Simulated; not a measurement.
Ideal-gas functions of CH$_{5}$O$_{2}$Si, SMILES `C[SiH]([O])O` radical at 600 K and 1 bar, from a frequency run at PBE0-D4/def2-TZVP.

Molar mass 77.13 g/mol, point group C1 (symmetry number 1), electronic degeneracy 2, moments of inertia 75.175, 80.268, 136.646 u Å². Harmonic wavenumbers (cm⁻¹, unscaled): 123, 184, 246, 272, 329, 598, 673, 713, 782, 821, 838, 898, 963, 1266, 1443, 1445, 2138, 3061, 3148, 3159, 3922.

Use S(trans) = R[1.5 ln M + 2.5 ln T − 1.1517]; rotational temperatures θ = 24.2544 K / I; S(rot) = R[ln(√π/σ · √(T³/θAθBθC)) + 1.5]; for each mode x = 1.438777 ν̃/T, S = R[x/(eˣ − 1) − ln(1 − e⁻ˣ)] and H = RT x/(eˣ − 1); 1 cm⁻¹ = 0.0119627 kJ/mol; R = 8.31446 J/(mol·K).

By hand: the entropy, in J/(mol·K).

Translation 177.6. Rotation: θ = 0.3226, 0.3022, 0.1775 K, giving 113.9. Vibration, mode by mode: 18.50, 15.18, 12.82, 12.01, 10.50, 6.00, 5.18, 4.80, 4.21, 3.91, 3.78, 3.38, 2.99, 1.68, 1.20, 1.19, 0.30, 0.05, 0.04, 0.04, 0.01, in all 107.8. Electronic 5.8. Sum 405.1 J/(mol·K).

By hand: H − E and G − E in kJ/mol, counted from the electronic energy.

Zero-point energy ½ × 27022 × 0.0119627 = 161.6; thermal vibration 34.5; translation, rotation and pV give 4 RT = 20.0. H − E = 216.1 kJ/mol, and G − E = 216.1 − 600 × 405.1/1000 = -27.0 kJ/mol.

Vibration gives 27 % of the entropy, 18.5 J/(mol·K) of it from the mode under 150 cm⁻¹: soft modes count most, and the harmonic formula is weakest for them. The sum counts one conformer and one mirror image; others add a mixing term.

Wall-clock times of runs on this molecule (9 atoms): PBE0-D4/def2-TZVP relaxation, 45 s; PBE0-D4/def2-TZVP vibrational analysis, 76 s. They ran on 4 threads of AMD EPYC 7B13. The hosts were shared, so the times are rough. The program was a development build.
